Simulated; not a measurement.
Reaction (substitution at a C–C bond): `CC(C)B(O)O` + `CCCCS` → `CCCCSC` + `CCB(O)O`

Program: an electronic-structure code. Geometries: PBE0-D4/def2-TZVP. ΔE: electronic, gas phase. CCSD(T)/CBS is the MP2 limit (def2-TZVPP, def2-QZVPP) plus CCSD(T) − MP2 in def2-TZVPP, frozen cores. Functionals use def2-TZVPP. B3LYP here is the variant with VWN-RPA as its local correlation; programs differ in this. One conformer a species, not always the lowest.

`CC(C)B(O)O`:

Z-matrix (Å, degrees):
```
C
C 1 1.530
H 1 1.091 2 111.4
H 1 1.095 2 111.1 3 -119.9
H 1 1.094 2 111.1 3 120.7
C 2 1.525 1 111.2 3 -178.3
B 2 1.582 1 110.8 3 54.2
H 2 1.099 1 107.1 3 -60.5
H 6 1.096 2 111.3 1 -62.5
H 6 1.095 2 112.2 1 176.3
H 6 1.093 2 111.4 1 56.4
O 7 1.369 2 124.1 1 124.2
O 7 1.363 2 118.6 1 -55.7
H 12 0.959 7 112.9 2 -0.1
H 13 0.962 7 111.9 2 179.9
```

`CCCCS`:

Cartesian coordinates in Å:
```
C -0.030 -0.495 -2.124
C -0.221 0.415 -0.923
C 0.024 -0.298 0.398
C -0.158 0.615 1.594
S 0.050 -0.201 3.198
H 0.988 -0.892 -2.159
H -0.213 0.035 -3.061
H -0.714 -1.347 -2.084
H 0.454 1.276 -1.002
H -1.237 0.825 -0.929
H 1.041 -0.708 0.409
H -0.651 -1.155 0.494
H -1.178 1.009 1.623
H 0.512 1.476 1.539
H 1.334 -0.556 3.028
```

`CCCCSC`:

Cartesian coordinates in Å:
```
C -2.354 0.822 0.751
C -1.451 -0.126 -0.018
C -0.197 0.552 -0.541
C 0.742 -0.376 -1.294
S 1.475 -1.708 -0.317
C 2.591 -0.766 0.730
H -1.837 1.240 1.619
H -2.675 1.660 0.126
H -3.251 0.315 1.112
H -1.161 -0.968 0.619
H -2.001 -0.559 -0.862
H -0.479 1.369 -1.217
H 0.339 1.026 0.290
H 0.204 -0.889 -2.096
H 1.554 0.187 -1.763
H 3.156 -1.490 1.318
H 2.055 -0.109 1.415
H 3.291 -0.182 0.129
```

`CCB(O)O`:

```xyz
12

C     1.318    0.773   -0.097
C     0.502   -0.366    0.501
B    -0.985   -0.486   -0.005
O    -1.550    0.366   -0.917
O    -1.767   -1.489    0.485
H     2.336    0.799    0.296
H     1.401    0.683   -1.185
H     0.871    1.749    0.122
H     0.476   -0.281    1.594
H     0.997   -1.326    0.314
H    -0.945    1.046   -1.219
H    -2.653   -1.468    0.111
```

| level | ΔE (kcal/mol) | difference from CCSD(T)/CBS |
| --- | --- | --- |
| PBE-D4 | -1.0 | -1.4 |
| r2SCAN-D4 | -0.4 | -0.8 |
| PBE0-D4 | -0.5 | -0.9 |
| B3LYP-D4 | -0.6 | -1.0 |
| ωB97X-V | 0.1 | -0.3 |
| ωB97M-V | 0.0 | -0.4 |
| B2PLYP | 0.0 | -0.4 |
| PBE | -0.8 | -1.2 |
| r2SCAN | -0.3 | -0.7 |
| PBE0 | -0.3 | -0.7 |
| B3LYP | -0.3 | -0.7 |
| HF/def2-TZVPP | 0.9 | 0.5 |
| MP2/def2-TZVPP | 0.5 | 0.1 |
| SCS-MP2/def2-TZVPP | 0.7 | 0.3 |
| CCSD/def2-TZVPP | 1.3 | 0.9 |
| CCSD(T)/def2-TZVPP | 1.1 | 0.7 |
| HF/def2-QZVPP | 0.9 | 0.5 |
| MP2/def2-QZVPP | 0.2 | -0.2 |
| SCS-MP2/def2-QZVPP | 0.4 | 0.0 |
| HF/CBS(def2) | 0.9 | 0.5 |
| MP2/CBS(def2) | -0.1 | -0.5 |
| CCSD/CBS(def2) | 0.6 | 0.2 |
| CCSD(T)/CBS | 0.4 | 0 |

Largest T1 diagnostic among the species: 0.011.

CCSD(T)/CBS has its own doubt, a few kJ/mol and more with outer-core shells, so smaller differences from it don't rank the levels.

Wall times of runs on species here (12 to 18 atoms): PBE0-D4/def2-TZVPP single point (4 runs), 2 to 4.6 s each on 2 to 4 threads, plus one NVIDIA H100 GPU for 2 of the runs; r2SCAN-D4/def2-TZVPP single point (4 runs), 2.9 to 7.5 s each on 2 to 4 threads, plus one NVIDIA H100 GPU for 2 of the runs; wB97X-V/def2-TZVPP single point (4 runs), 2.6 to 13 s each on 2 to 4 threads, plus one NVIDIA H100 GPU for 2 of the runs; wB97M-V/def2-TZVPP single point (4 runs), 4.2 to 18 s each on 2 to 4 threads, plus one NVIDIA H100 GPU for 2 of the runs; PBE0-D4/def2-TZVP relaxation (4 runs), 13 to 37 s each on 2 to 4 threads, plus one NVIDIA H100 GPU for 2 of the runs; PBE0-D4/def2-TZVP vibrational analysis (2 runs), 4.5 to 4.7 min each on 4 threads. They ran on various AMD EPYC, Arm Neoverse and Intel Xeon processors. The hosts and some GPUs were shared with other jobs. The program was a development build.
